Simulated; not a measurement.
**Redistribution: C4H3F3 + H2CO → C4H4F2 + CHFO**

Species: C4H3F3 `FC1=CC(F)C1F`, singlet; H2CO (formaldehyde) `C=O`, singlet; C4H4F2 `FC1=CCC1F`, singlet; CHFO (formyl fluoride) `O=CF`, singlet. The partners trade F for H; both sit on C, so the bond types are kept.

Shapes, held fixed at every level: PBE0-D4/def2-TZVP. Programs: an electronic-structure code. The zero-point and thermal change to 298 K, harmonic and unscaled (PBE0-D4/def2-TZVP), is +3.5 kJ/mol.

| level | kind | ΔH(298 K) (kJ/mol) | less CCSD(T)/CBS estimate | core time (sum over the molecules) |
| --- | --- | --- | --- | --- |
| SPW92/def2-TZVPP | LDA | -89.5 | -14.8 | 10 s |
| PBE-D4/def2-TZVPP | GGA | -82.6 | -7.9 | 20 s |
| B3LYP-D4/def2-TZVPP | global hybrid | -75.6 | -0.9 | 32 s |
| PBE0-D4/def2-TZVPP | global hybrid | -80.3 | -5.6 | 21 s |
| wB97M-V/def2-TZVPP | range-separated hybrid | -76.7 | -2.0 | 81 s |
| MP2/def2-SVP | perturbation theory | -88.7 | -14.0 | – |
| CCSD(T)/def2-SVP | coupled cluster or CI | -80.7 | -6.0 | 62 s |
| CCSD(T)/CBS estimate | coupled cluster or CI | -74.7 | 0.0 | 31 min |

The highest level, CCSD(T)/CBS estimate, gives ΔH(298 K) = -74.7 kJ/mol; the levels span -89.5 to -74.7. The column of differences is taken from that level and isn't an error. No measured value is set beside it here. The CBS estimate extrapolates MP2 from def2-TZVPP and def2-QZVPP and adds CCSD(T) − MP2 in the triple-zeta set, cores frozen. Core time is wall time times threads, on shared x86 and Arm servers, and rough.

Timing: 28 of the runs behind this (inputs of 4 to 10 atoms) took 0.25 s to 2.3 min of wall time each (median 1.8 s), on 2 to 4 threads of Arm Neoverse V1 or Arm Neoverse V2 (where recorded). Among them: PBE-D4/def2-TZVPP single point (4 runs), 0.4 to 2.3 s each; PBE0-D4/def2-TZVP vibrational analysis (4 runs), 4 s to 2.3 min each. Each time covers all that its run computed. Some hosts were shared with other jobs. The program was a development build.
